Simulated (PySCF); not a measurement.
An unknown is described by computed data only.

Formula: C6H8O2Si.

* Rotational structure: rotational constants A, B, C: 2.902, 0.592, 0.496 GHz [GFN2-xTB]
* 1H NMR: chemical shifts (computed TMS as zero) by class: 7.32 (1 H), 6.62 (1 H), 6.32 (1 H), 4.58 (2 H), 0.37 (3 H) ppm [GIAO PBE0/pcSseg-1]
* NMR, other nuclei: isotropic shieldings of nuclei other than C and H, by class: -75 (1 O), 123 (1 O), 418 (1 Si) ppm [GIAO PBE0/pcSseg-1]
* 13C NMR: chemical shifts (computed TMS as zero) by class: 168.9 (1 C), 148.7 (1 C), 127.8 (1 C), 110.0 (1 C), 104.0 (1 C), -5.0 (1 C) ppm [GIAO PBE0/pcSseg-1]
* Dipole: 1.40 D [PBE0/pcSseg-1]

Electronic properties: PySCF, gas phase, density fitting. Levels stand in brackets. The structure is a single GFN2-xTB conformer in the gas phase; no vibrational or solvent corrections. Each NMR value is the plain mean over a class of atoms that symmetry, rotation or inversion makes alike.

Question: Propose a structure and show how it fits.

Answer: Numbering: `[CH2:1]=[C:2]([C:3]#[C:4][SiH2:5][CH3:6])[C:7](=[O:8])[OH:9]`. Its formula, C6H8O2Si, gives 4 degrees of unsaturation: 0 rings and 4 π bonds in the structure found. 6 carbons fall into 6 classes; from least to most shielded: carboxylic acid carbon [C7] (168.9 ppm), terminal =CH2 carbon [C1] (148.7 ppm), fully substituted alkene carbon [C2] (127.8 ppm), alkyne carbon [C3] (110.0 ppm), alkyne carbon [C4] (104.0 ppm), Si-methyl carbon [C6] (-5.0 ppm). Hydrogen classes from least to most shielded: 1 H on a terminal =CH2 carbon, C1 (7.32 ppm), 1 H on a terminal =CH2 carbon, C1 (6.62 ppm), 1 H on an acid hydroxyl oxygen, O9 (6.32 ppm), 2 H on an SiH2 silicon, Si5 (4.58 ppm), 3 H on an Si-methyl carbon, C6 (0.37 ppm). The other shieldings belong to: -75 ppm, acid carbonyl oxygen [O8]; 123 ppm, acid hydroxyl oxygen [O9]; 418 ppm, SiH2 silicon [Si5]. The optimised geometry has point group Cs and is an asymmetric top. Structure: `C=C(C#C[SiH2]C)C(=O)O`. Computed isomers that give other values at the same levels: `COC(=O)C1=CC=C[SiH2]1` (13C chemical shifts (computed TMS as zero) by class: 170.9 (1 C), 166.3 (1 C), 155.3 (1 C), 146.5 (1 C), 140.1 (1 C), 49.9 (1 C) ppm); `CC(=O)OC1=CC=C[SiH2]1` (13C chemical shifts (computed TMS as zero) by class: 178.3 (1 C), 159.8 (1 C), 148.2 (1 C), 138.6 (1 C), 129.1 (1 C), 22.9 (1 C) ppm); `C[SiH2]C1C(=O)C=CC1=O` (13C chemical shifts (computed TMS as zero) by class: 208.7 (2 C), 153.7 (2 C), 50.9 (1 C), -7.2 (1 C) ppm). The assignments are read from this structure; whether some other isomer fits the data as well wasn't checked.

Shape of the structure used: `[CH2:1]=[C:2]([C:3]#[C:4][SiH2:5][CH3:6])[C:7](=[O:8])[OH:9]`: C1–C2–C7–O8 0°, H–O9–C7–C2 180°.

Time and hardware: 4 timed runs behind this (PBE0/pcSseg-1 NMR shielding; inputs of 17 atoms) needed 33 s to 2.6 min of wall time each, on one thread of various AMD EPYC, Arm Neoverse and Intel Xeon processors. The hosts were shared, so the times are rough.
